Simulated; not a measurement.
Species: Hs I. Configuration: [Rn] 5f14 6d5.75 7s2 7p0.25 (fractional occupations, a model configuration).

Method: Dirac Kohn-Sham, HCTH/407, spin-unpolarised, spherical densities, finite nucleus; open shells fill j = l - 1/2 first; Fermi nuclear charge, rms radius 5.97 fm (estimated from 0.836 A^(1/3) + 0.57 fm); computed with a radial shooting solver on a logarithmic mesh with Libxc functionals.

Energy parts (eV):
| part | energy |
|---|---|
| total | -1166838.26 |
| kinetic | 1601393.07 |
| electron-nucleus | -3171954.06 |
| Hartree | 422021.79 |
| exchange-correlation | -18299.06 |

Orbitals (lengths in bohr, moments of r in powers of bohr; r(90%) holds 90 % of the orbital's charge):
orbital,occ.,eigenvalue (eV),<r>,r(90%),small-component weight
1s1/2,2,-173429.5,0.01053,0.0199,1.87e-01
2s1/2,2,-34633.34,0.04320,0.0695,4.58e-02
2p1/2,2,-33691.97,0.03387,0.0589,4.64e-02
2p3/2,4,-24863.11,0.04654,0.0759,3.60e-02
3s1/2,2,-9181.226,0.1139,0.169,1.61e-02
3p1/2,2,-8724.921,0.1056,0.161,1.61e-02
3p3/2,4,-6607.511,0.1282,0.192,1.30e-02
3d3/2,4,-5889.548,0.1094,0.170,1.29e-02
3d5/2,6,-5510.598,0.1157,0.178,1.23e-02
4s1/2,2,-2562.537,0.2446,0.351,6.19e-03
4p1/2,2,-2342.048,0.2403,0.349,6.12e-03
4p3/2,4,-1747.134,0.2821,0.407,4.92e-03
4d3/2,4,-1401.789,0.2739,0.404,4.70e-03
4d5/2,6,-1301.864,0.2853,0.420,4.44e-03
4f5/2,6,-846.9377,0.2651,0.404,4.09e-03
4f7/2,8,-817.9610,0.2704,0.412,3.99e-03
5s1/2,2,-635.3386,0.4878,0.687,2.29e-03
5p1/2,2,-538.9250,0.4975,0.706,2.18e-03
5p3/2,4,-373.6526,0.5818,0.825,1.70e-03
5d3/2,4,-232.7587,0.6214,0.898,1.46e-03
5d5/2,6,-208.8591,0.6479,0.936,1.36e-03
5f5/2,6,-46.0778,0.7900,1.21,9.19e-04
5f7/2,8,-41.5388,0.8106,1.24,8.79e-04
6s1/2,2,-104.5882,1.027,1.45,6.27e-04
6p1/2,2,-72.0697,1.110,1.59,5.35e-04
6p3/2,4,-41.3695,1.362,1.96,3.56e-04
6d3/2,4,-6.7380,1.967,3.04,1.70e-04
6d5/2,1.75,-4.7760,2.165,3.40,1.41e-04
7s1/2,2,-7.9084,2.783,4.12,8.10e-05
7p1/2,0.25,-2.6546,3.842,5.98,3.97e-05
7p3/2,0,-1.1442,5.263,7.93,1.77e-05

The highest occupied level is 7p1/2 at -2.655 eV. The electron density at the nucleus is 2.457e+07 e/bohr^3. The density falls to 0.001 e/bohr^3 at r = 4.66 bohr. Summed over all electrons, <r^2> = 84.41 bohr^2, which gives a Langevin (diamagnetic) susceptibility term of -66.9 x 10^-6 cm^3/mol.

Timing: the calculation behind this took 0.31 s of wall time on one thread (processor not recorded).
